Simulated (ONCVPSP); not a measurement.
# LDA (Perdew-Zunger) ONCV dataset for lanthanum (La), scalar-relativistic all-electron reference.

ONCVPSP 4.0.1 input, shortened (lines: element, Z, core and valence counts, functional; n l f; lmax; l rc ep ncon nbas qcut; lloc lpopt rc5 dvloc0; l nproj debl; icmod fcfact rcfact), LDA (Perdew-Zunger), scalar-relativistic:

```
  La 57.00    9    4        3      upf
    1    0    2.00
    2    0    2.00
    2    1    6.00
    3    0    2.00
    3    1    6.00
    3    2   10.00
    4    0    2.00
    4    1    6.00
    4    2   10.00
    5    0    2.00
    5    1    6.00
    5    2    1.00
    6    0    2.00
    3
    0    2.10    0.00    3    6    6.80
    1    1.75    0.00    4    7    4.70
    2    4.00    0.00    4    9    3.40
    3    4.10    0.02    4    7    3.10
    4    5    1.75    0.00
    0    2    3.20
    1    3    2.40
    2    2    0.30
    3    3    1.80
    1    0.25    0.00
```

All-electron outer shells of the reference configuration (LDA (Perdew-Zunger), scalar-relativistic, ld1.x):

```
shell  level (eV)  outermost node (bohr)  outermost maximum (bohr)
   5s      -39.06                   0.77                      1.41
   5p      -22.48                   0.83                      1.58
   6s       -3.82                   1.86                      3.74
   5d       -3.21                   0.95                      2.24
```

(1) Does this generation succeed?

## Answers

(1) No. ONCVPSP 4.0.1 stopped with "ERROR pspot: first pseudo wave function has node, program will stop": the optimised pseudo-wave of the first projector has a node, so the radial equation cannot be inverted for a potential. It happened in the s channel.

Timing: the ONCVPSP run behind this lasted 0.23 s of wall time on one thread (processor not recorded).
